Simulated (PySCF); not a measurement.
Run record: geometry optimisation, `C[SiH2][AsH]C`.

Computed with PBE0-D3(BJ)/def2-SVP geometry optimisation, gas phase (PySCF 2.14.0). Start geometry: GFN2-xTB. The input is one job of a driver script: a line of settings, then coordinates in Å.

Command:
```bash
OMP_NUM_THREADS=1 python probes_run.py task.json out
```

Input:
```
{"job": {"xc": "PBE0", "basis": "def2-SVP", "d3": "d3bj", "grid": 1, "shake": 0.01, "kind": "geom"}, "charge": 0, "multiplicity": 1}
C     -1.921800     0.565540    -0.628810
Si    -0.837800    -0.899770    -0.207920
As     1.220690    -0.570050    -1.238260
C      2.045450     0.607980     0.160750
H     -1.534210     1.509680    -0.246380
H     -2.946870     0.482200    -0.232180
H     -2.020790     0.705000    -1.710650
H     -0.756060    -1.002240     1.260090
H     -1.491190    -2.113970    -0.672820
H      1.790870    -1.843230    -0.631730
H      3.076190     0.720050     0.017940
H      1.852370     0.217620     1.174070
H      1.528980     1.604300     0.084330
```

Output:
```
step   0  E = -2606.08954045  max force = 0.057834
step   1  E = -2606.09481092  max force = 0.015068
step   2  E = -2606.09518661  max force = 0.003020
step   3  E = -2606.09522285  max force = 0.000560
step   4  E = -2606.09523067  max force = 0.000772
step   5  E = -2606.09523654  max force = 0.000557
step   6  E = -2606.09523868  max force = 0.000330
optimisation converged
```

Energies in Eh; «max force» is the largest Cartesian gradient component in Eh/bohr.

Task: How much energy does the optimisation release, in kJ/mol?

Result: E(step 0) − E(last step) = 0.005698 Eh, which is 15.0 kJ/mol.

Summary of the converged run: final energy -2606.09524 Eh after 6 steps; dipole 1.19 D.

Task: Give the final coordinates.

Result: 0.109 Å rms from the input after alignment:
```
atom  x, y, z in Å
C1    -1.9082    0.5819   -0.5866
Si2   -0.8553   -0.9257   -0.1814
As3    1.2677   -0.6761   -1.2029
C4     1.9612    0.6636    0.0830
H5    -1.4535    1.4971   -0.1770
H6    -2.9186    0.4841   -0.1609
H7    -2.0029    0.7034   -1.6765
H8    -0.7228   -1.0717    1.3051
H9    -1.4937   -2.1687   -0.7190
H10    1.8347   -1.8980   -0.4841
H11    3.0467    0.7610   -0.0597
H12    1.7540    0.3984    1.1285
H13    1.4965    1.6345   -0.1407
```

Task: Estimate the wall time. Hardware: an Arm Neoverse V1 with one thread (shared host). And the peak memory of the process?

Result: About 41 s, with 0.52 GiB resident at the peak, the Python interpreter and its libraries included.
Labels such as C1 count atoms from 1, the log's own numbers from 0.
